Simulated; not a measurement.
The mean radii <r> (bohr) of the occupied orbitals of an atom or ion are listed with their occupations. Calculated with a radial shooting solver on a logarithmic mesh with Libxc functionals: scalar-relativistic Kohn-Sham, PBEsol, spin-polarised, spherical densities, finite nucleus; Fermi nuclear charge, rms radius of each element as measured or else 0.836 A^(1/3) + 0.57 fm.

orbital  occ.      <r>
1s up       1  0.01481
1s down     1  0.01481
2s up       1  0.06224
2s down     1  0.06223
2p up       3  0.05719
2p down     3  0.05719
3s up       1   0.1605
3s down     1   0.1605
3p up       3   0.1635
3p down     3   0.1635
3d up       5   0.1483
3d down     5   0.1483
4s up       1   0.3497
4s down     1   0.3497
4p up       3   0.3741
4p down     3   0.3741
4d up       5   0.3895
4d down     5   0.3893
4f up       7   0.3921
4f down     7   0.3914
5s up       1   0.7247
5s down     1   0.7226
5p up       3   0.7983
5p down     3   0.7964
5d up       3   0.8989

Name the element and its charge. Open shells, if any, are filled with parallel spins first.

Answer. Z = 87, francium, charge +16: Fr16+ in [Xe] 4f14 5d3. The 1s radius gives Z: for a bare nucleus <r> = (2 gamma + 1)/(2Z) with gamma = sqrt(1 - (Z/c)^2), 0.01463 bohr for Z = 87, and screening makes it slightly larger (0.01481 here). The occupations add up to 71, and the charge is Z minus that.

Run time: the run behind this needed 0.28 s on one thread (processor not recorded).
